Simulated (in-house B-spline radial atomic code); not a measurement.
Whole-atom quantities along the 87-electron series, configuration [Rn] 5f1. Breit and QED terms are first order and not part of the total energy; the density at the nucleus is averaged over the nuclear charge. Computed with a B-spline radial code for spherical atoms: Dirac-Hartree-Fock, average of the configuration, finite nuclei.

| ion | Z | E/Z² (Eh) | Σ<r²> (bohr²) | n(0)/Z³ (bohr⁻³) | Lamb diamagnetic shielding (ppm) | repulsion over attraction | Breit energy (eV) | self-energy (eV) | vacuum polarisation (eV) | Dirac less non-relativistic energy (Eh) |
| --- | --- | --- | --- | --- | --- | --- | --- | --- | --- | --- |
| Th3+ | 90 | -3.2727 | 52.503 | 6.3188 | 13407.5 | 0.13859 | 919.32 | 838.83 | -191.75 | -2150.66 |
| Pa4+ | 91 | -3.2933 | 47.646 | 6.6887 | 13664.2 | 0.13738 | 956.98 | 879.46 | -204.4 | -2267.39 |
| U5+ | 92 | -3.3138 | 43.736 | 6.9205 | 13923 | 0.13614 | 995.75 | 921.89 | -217.43 | -2388.49 |
| Np6+ | 93 | -3.3345 | 40.451 | 7.357 | 14187.5 | 0.13485 | 1035.92 | 966.37 | -231.85 | -2516.42 |

Run times: 8 timed runs behind this needed 0.1 to 1.9 s of wall time each (median 0.8 s), on one thread (processor not recorded).
